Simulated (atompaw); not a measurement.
**Cutoff test, Lr (Z = 103), PAW (atompaw)**

```
Element                 : lawrencium
Generator               : atompaw 4.2.0.5
Type                    : PAW
Functional              : PBE
Relativity              : non-relativistic
Frozen core             : [Xe] 4f14 5d10
Valence charge          : 25
Reference configuration : 5f14 6s2 6p6 6d0 7s1.75 7p1.25
Partial waves           : 6s (bound): rc 2.10 bohr; 7s (bound): rc 3.00 bohr; 6p (bound): rc 1.90 bohr; 7p (bound): rc 3.00 bohr; 6d (bound, empty): rc 2.70 bohr; 6d channel at 1.55 Ry: rc 3.00 bohr; 5f (bound): rc 1.25 bohr; 5f channel at 1.5 Ry: rc 1.25 bohr
Local potential         : troulliermartins scheme with l = 4 at 0 Ry, radius 2.65 bohr
Core correction         : smooth core density matched at 2.65 bohr
Augmentation charge     : sinc compensation charge, radius 2.20 bohr; PAW radius 3.00 bohr; waves and projectors: custom rrkj gramschmidtortho
```

The pseudo-atom Hamiltonian at the reference potential is diagonalised in spherical Bessel functions j_l(qr) that vanish at 20 bohr, with q² up to the cutoff. All-electron valence levels (Ry): 6s -3.5572, 7s -0.3788, 6p -2.2362, 7p -0.1769, 6d -0.4238, 5f -1.9454.

Task: How do the lowest levels (Ry) of each channel move with the cutoff, and are there ghosts?

Result:

| cutoff (Ry) | s #1 | s #2 | p #1 | p #2 | p #3 | d #1 | f #1 | f #2 | Σ f·Δε (mRy) |
| --- | --- | --- | --- | --- | --- | --- | --- | --- | --- |
| 8 | -3.5307 | -0.3788 | -1.8544 | -0.1768 | 0.0209 | -0.3572 | 0.0780 | 0.1767 | 30670.8 |
| 18 | -3.5569 | -0.3788 | -2.2327 | -0.1769 | 0.0208 | -0.4236 | 0.0776 | 0.1725 | 28342.0 |
| 30 | -3.5572 | -0.3788 | -2.2361 | -0.1769 | 0.0208 | -0.4238 | -0.5818 | 0.0786 | 19090.5 |
| 50 | -3.5572 | -0.3788 | -2.2362 | -0.1769 | 0.0208 | -0.4238 | -1.7509 | 0.0783 | 2722.2 |
| 80 | -3.5572 | -0.3788 | -2.2363 | -0.1769 | 0.0208 | -0.4238 | -1.9384 | 0.0782 | 96.7 |
| 120 | -3.5572 | -0.3788 | -2.2363 | -0.1769 | 0.0208 | -0.4238 | -1.9441 | 0.0782 | 17.0 |
| 180 | -3.5572 | -0.3788 | -2.2363 | -0.1769 | 0.0208 | -0.4238 | -1.9451 | 0.0782 | 2.9 |
| 300 | -3.5572 | -0.3788 | -2.2363 | -0.1769 | 0.0208 | -0.4238 | -1.9453 | 0.0782 | 0.1 |
| 400 | -3.5572 | -0.3788 | -2.2363 | -0.1769 | 0.0208 | -0.4238 | -1.9453 | 0.0782 | 0.0 |

Result: no extra level below or beside the all-electron valence levels (s, p, d, f tested); 10 mRy is reached at 140 Ry and 1 mRy at 230 Ry.

Run time: the atompaw run behind this took 1.2 s on one thread (processor not recorded).
